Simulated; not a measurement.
Input (B2PLYP/def2-TZVPD):

Input:
```yaml
crystal:
  periodic: [false, false, false]
  atoms:
    - {symbol: W, position_ang: [0.00480055, 0.00077764, -0.18365873]}
    - {symbol: O, position_ang: [1.31289553, 0.01813583, 0.88441102]}
    - {symbol: O, position_ang: [-1.35730065, -0.02532905, 0.81443220]}
basis:
  gaussian:
    orbitals: def2-TZVPD
hamiltonian:
  xc: {name: B2PLYP}
magnetization: {spin_polarized: true, initial_magnetization: 2}
correlation: {electrons: outside_noble_gas}
```

Output:

```
Functional definition: B2PLYP
integrals: 0.10 GiB planned
876 factors; integrals over basis functions are off by at most 6.9e-4 eV
mean field: 0.59 GiB planned
mean field evaluation 1: about -5893.3826 eV, gradient 6.2e1 eV
mean field evaluation 2: about -5893.5152 eV, gradient 6.2e1 eV
mean field evaluation 4: about -5907.2216 eV, gradient 8.4e0 eV
mean field evaluation 8: about -5907.5779 eV, gradient 9.4e-1 eV
mean field evaluation 16: about -5907.5990 eV, gradient 8.6e-3 eV
mean field evaluation 32: about -5907.4961 eV, gradient 1.2e0 eV
mean field evaluation 64: about -5899.1312 eV, gradient 6.1e0 eV
mean field -5907.59904963 eV, -217.1002607595 hartree, gradient 9.2e-6 eV, S^2 2.014059; 4 other end points of the search recorded, 0 dependent functions left out
6 core orbitals not correlated
reference -5907.59918613 eV, -217.1002657758 hartree; 10, 8 occupied and 107, 109 virtual orbitals, 876 factors
second order -24.36164630 eV of doubles, -0.00000000 eV of singles
Total energy: -5914.17683063 eV, -217.3419897527 hartree
```

This state (charge 0, triplet) is run at the relaxed geometry of the species with charge 0 and multiplicity 1, and is a spin state other than that species' own.
